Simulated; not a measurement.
One change: `ClCC1CO1` becomes `[SeH]C1CO1`.

PBE0-D4/def2-TZVP geometries, multiplicity 1. Each molecule was computed in one conformer, which needn't be the lowest.

Scalar relativity is left out up to krypton. Spin–orbit coupling is left out; it splits and shifts lone-pair levels of the heavy atoms by tenths of an eV.

```csv
property,`ClCC1CO1`
LUMO energy (PBE/def2-TZVPP) / eV,-0.48
HOMO–LUMO gap (ωB97M-V/def2-TZVPP) / eV,13.30
size of the dipole moment (PBE/def2-TZVPP) / D,0.51
LUMO energy (B3LYP/def2-TZVPP) / eV,0.37
HOMO–LUMO gap (PBE0/def2-TZVPP) / eV,8.85
size of the dipole moment (B3LYP/def2-TZVPP) / D,0.52
```

(1) What does the change do to each property? (Estimate.)

Results:

(1) Computed: 
```tsv
property	`[SeH]C1CO1`	shift
LUMO energy (PBE/def2-TZVPP) / eV	-1.00	-0.52
HOMO–LUMO gap (ωB97M-V/def2-TZVPP) / eV	10.82	-2.48
size of the dipole moment (PBE/def2-TZVPP) / D	2.20	1.69
LUMO energy (B3LYP/def2-TZVPP) / eV	-0.36	-0.73
HOMO–LUMO gap (PBE0/def2-TZVPP) / eV	6.69	-2.16
size of the dipole moment (B3LYP/def2-TZVPP) / D	2.32	1.80
```

With PBE0 the HOMO rises by 1.41 eV and the LUMO falls by 0.74 eV, so the gap narrows by about 2.15 eV. PBE moves the HOMO by 0.95 eV and ωB97M-V by 1.60 eV. The zero-point energy changes by -57.9 kJ/mol with -6 modes. Dipoles are sizes alone; their direction can turn.

B3LYP here is the variant with VWN-RPA as its local correlation; programs differ in this.

Positive LUMOs are unbound, so they and the gaps depend on the basis.

Wall-clock times of runs on species here (8 to 10 atoms): PBE0-D4/def2-TZVPP single point (2 runs), 1.5 to 2.5 s each; B97M-V/def2-TZVPP single point (2 runs), 4 to 8.5 s each; wB97M-V/def2-TZVPP single point (2 runs), 5.5 to 9.5 s each; PBE0-D4/def2-TZVP relaxation (2 runs), 16 to 22 s each; PBE0-D4/def2-TZVP vibrational analysis (2 runs), 60 s to 2 min each. They ran on 2 to 4 threads of AMD EPYC 9R45 or Arm Neoverse V1. The hosts were shared, and the program was a development build.
